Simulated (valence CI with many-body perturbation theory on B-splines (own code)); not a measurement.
# Which ion has this spectrum?

A relativistic CI+MBPT calculation for an atom or ion with 50 electrons gives these levels (eV):

```tsv
J	Parity	E	g
4	even	0.000	0.80
2	even	7.704	0.85
0	even	25.386	
5	even	48.074	0.95
4	even	52.232	0.94
1	even	54.469	0.29
6	even	55.325	0.96
7	even	55.977	0.97
8	even	56.415	0.98
3	even	56.493	0.93
2	even	57.098	0.79
3	even	58.248	1.07
2	even	60.423	1.25
5	even	63.200	1.03
```

The energies are calculated, and their last digits are not significant.

Which is it?
A. Og68+
B. Fl64+
C. Nh63+
D. Lv66+

D. Lv66+, ground level (4f5/2^4) J=4.

Timing: the calculation behind this took 86 s (wall time) on one thread of Intel Xeon at 2.3 GHz. The host was shared with other jobs, which can slow a run.
